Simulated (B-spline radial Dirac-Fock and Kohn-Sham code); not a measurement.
The computed values come from a B-spline atomic structure program: multi-electron Dirac-Fock with separately optimised hole states, Breit and Lamb-shift corrections added in first order. Free neutral atoms.

Q: Order these X-ray lines by photon energy, lowest first.
A. Bi Lβ6
B. Tl Lβ2
C. Pu Lℓ
D. Sm Lγ4
E. Pb Lη
F. Ni Kα1

A: F (7476.5 eV), D (7719.6 eV), E (11341.3 eV), C (12115.4 eV), B (12267.3 eV), A (12472.6 eV).
